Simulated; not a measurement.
```xyz
10

C     0.872    1.230    0.535
B     0.326   -0.227    0.580
F     0.719   -1.031    1.566
Si   -0.973   -1.032   -0.780
H     0.039    1.942    0.541
H     1.553    1.469    1.355
H     1.386    1.405   -0.418
H    -0.342   -2.193   -1.469
H    -1.376   -0.041   -1.815
H    -2.204   -1.521   -0.097
```

The species carries charge 0 and has multiplicity 1.

(1) List the CAM-B3LYP/def2-TZVPP orbital energies in eV. (Estimate.)

Results:

(1) The program gave: Occupied: -1800.51, -673.92, -278.37, -187.15, -145.16, -100.48, -100.48, -100.45, -35.28, -21.69, -17.43, -16.55, -14.74, -14.69, -13.39, -12.90, -12.28, -11.14, -11.10, -9.34. Lowest empty: -0.06, 1.48, 2.05, 2.44, 2.63, 2.79, 3.50, 3.79.
